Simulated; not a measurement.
A geometry optimisation was started from the structure below. C4H7Cl (intended: SMILES CC/C=C\Cl), torsions set: C1-C2-C3-C4 = 180 deg, H6-C1-C2-C3 = -120 deg.

```xyz
12

C     -0.5643    -0.9982     1.2891
C      0.3481    -0.4882     0.1771
C     -0.2355     0.7267    -0.4951
C      0.3628     1.3748    -1.5058
Cl     1.9236     0.8946    -2.1670
H     -0.0407    -0.9821     2.2676
H     -0.8942    -2.0361     1.0693
H     -1.4617    -0.3482     1.3593
H      1.3259    -0.2103     0.6258
H      0.5368    -1.2927    -0.5658
H     -1.1809     1.1110    -0.1232
H     -0.1199     2.2487    -1.9313
```
Charge 0, spin multiplicity 1.

The numbers are results of PBE0-D3(BJ)/def2-TZVP, restricted, not measurements.

After 33 energy evaluations the energy has fallen by 28.55 kJ/mol and the intended bonds are there. The end point (C1): minimum. The set torsions now read -118, -178°.

Final geometry:
```xyz
12

C     -0.5679    -1.0962     1.0774
C      0.5038    -0.1561     0.5352
C     -0.0709     0.8995    -0.3426
C      0.1838     1.1116    -1.6246
Cl     1.2931     0.1797    -2.5629
H     -0.1304    -1.8400     1.7465
H     -1.0690    -1.6239     0.2632
H     -1.3293    -0.5477     1.6379
H      1.0168     0.3270     1.3750
H      1.2593    -0.7216    -0.0134
H     -0.8013     1.5697     0.1063
H     -0.2881     1.8980    -2.1979
```

Bonds are judged by distance (1.2 times the sum of covalent radii, 1.32 for bridging hydrogen, 1.5 where pieces are held stiffly; atoms across a flat four-ring of two O, N, S or halogen bridges, and doubly bridged s-block atoms, are not joined).
